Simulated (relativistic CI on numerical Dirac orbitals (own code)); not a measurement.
# Energy levels of Es62+

Computed by Dirac-Coulomb-Breit CI, orbitals from a KLI potential per configuration, model QED (radiative potential, 1s self-energy scaled to tabulated hydrogen-like ionisation energies), unscaled Slater integrals (own radial code, finite nucleus).

CI space (outside the closed core [Ar] 3d10): 4s²4p⁶4d, 4s²4p⁶4f, 4s²4p⁵4d², 4s²4p⁵4d4f, 4s4p⁶4d², 4s4p⁶4d4f, 4s²4p⁶5s, 4s²4p⁶5p, 4p⁶4d³, 4p⁵4d⁴, 4p⁵4d³4f, 4s4p⁶4f², 4s4p⁵4f³, 4p⁶4f³. Double excitations out of closed p, d and f shells are left out; levels of such configurations are missing from the list, as are those of other unlisted configurations, and high levels can miss mixing partners.

The lowest level is 4s²4p⁶4d ²D3/2, with 100 % of that term; Hund's rules for 4s²4p⁶4d give ²D with J = 3/2, in agreement.

| No. | Configuration | Term | J | E (10³ cm⁻¹) | % | Landé g |
| --- | --- | --- | --- | --- | --- | --- |
| 1 | 4s²4p⁶4d | ²D | 3/2 | 0.0 | 100 | 0.789 |
| 2 | 4s²4p⁶4d | ²D | 5/2 | 712.3 | 100 | 1.191 |
| 3 | 4p⁵4d²(3F) | ⁴D° | 3/2 | 1994.9 | 36 | 0.948 |
| 4 | 4p⁵4d²(3F) | ⁴D° | 1/2 | 2019.7 | 79 | 0.169 |
| 5 | 4p⁵4d²(3F) | ⁴F° | 5/2 | 2041.9 | 32 | 1.002 |
| 6 | 4p⁵4d²(3F) | ²G° | 7/2 | 2054.1 | 35 | 1.016 |
| 7 | 4p⁵4d²(1S) | ²P° | 3/2 | 2164.3 | 35 | 1.316 |
| 8 | 4p⁵4d²(3F) | ⁴D° | 5/2 | 2669.0 | 47 | 1.272 |
| 9 | 4p⁵4d²(3F) | ⁴G° | 9/2 | 2705.1 | 69 | 1.166 |
| 10 | 4p⁵4d²(3F) | ⁴F° | 7/2 | 2718.0 | 42 | 1.243 |
| 11 | 4p⁵4d²(3F) | ⁴D° | 3/2 | 2744.9 | 47 | 1.096 |
| 12 | 4p⁵4d²(3P) | ⁴P° | 5/2 | 2749.4 | 37 | 1.200 |
| 13 | 4p⁵4d²(1G) | ²H° | 11/2 | 2761.4 | 74 | 1.128 |
| 14 | 4p⁵4d²(3F) | ²G° | 7/2 | 2769.3 | 45 | 1.067 |
| 15 | 4p⁵4d²(3P) | ²S° | 1/2 | 2797.7 | 35 | 1.625 |
| 16 | 4p⁵4d²(1G) | ²F° | 7/2 | 2829.6 | 33 | 1.126 |
| 17 | 4p⁵4d²(3P) | ⁴D° | 5/2 | 2833.7 | 46 | 1.233 |
| 18 | 4p⁵4d²(3P) | ⁴S° | 3/2 | 2852.2 | 37 | 1.459 |
| 19 | 4p⁵4d²(1G) | ²G° | 9/2 | 2861.0 | 65 | 1.092 |
| 20 | 4p⁵4d²(1G) | ²F° | 5/2 | 2907.5 | 51 | 0.877 |
| 21 | 4p⁵4d²(3F) | ²D° | 3/2 | 3017.2 | 45 | 0.865 |
| 22 | 4p⁵4d²(3P) | ²P° | 1/2 | 3086.7 | 74 | 0.633 |
| 23 | 4s²4p⁶4f | ²F° | 7/2 | 3306.6 | 75 | 1.161 |
| 24 | 4s²4p⁶4f | ²F° | 5/2 | 3306.8 | 61 | 0.866 |
| 25 | 4p⁵4d²(3F) | ⁴G° | 11/2 | 3413.1 | 74 | 1.216 |
| 26 | 4p⁵4d²(1D) | ²D° | 5/2 | 3451.0 | 52 | 1.206 |
| 27 | 4p⁵4d²(3F) | ⁴F° | 9/2 | 3473.8 | 51 | 1.200 |
| 28 | 4p⁵4d²(1D) | ²F° | 7/2 | 3520.0 | 46 | 1.229 |
| 29 | 4p⁵4d²(1D) | ²P° | 1/2 | 3525.1 | 59 | 1.105 |
| 30 | 4p⁵4d²(1S) | ²P° | 3/2 | 3646.5 | 56 | 1.280 |

Energies count from the lowest computed level; ° marks odd parity. Percentages are summed over parent terms; the parents shown are those of the largest component, closed shells are left out there.

The mean weight of the leading LS term, summed over parents, in these 30 levels is 55 %, and that of the leading jj configuration (from the same eigenvectors) 95 %, so jj coupling describes them better and the LS labels are nominal.

At this charge energies of transitions that change n are usually good to better than 1 %, and those within a shell (Δn = 0) to a few per cent.

LS names give the leading component of a level, which can be under half, so a name can repeat, a term be missing and a line seem to break the LS rules.

Time and hardware: the run behind this needed 1.9 s of wall time on one thread of Intel Xeon Platinum 8488C (Sapphire Rapids). The host was shared with other jobs, which can slow a run.
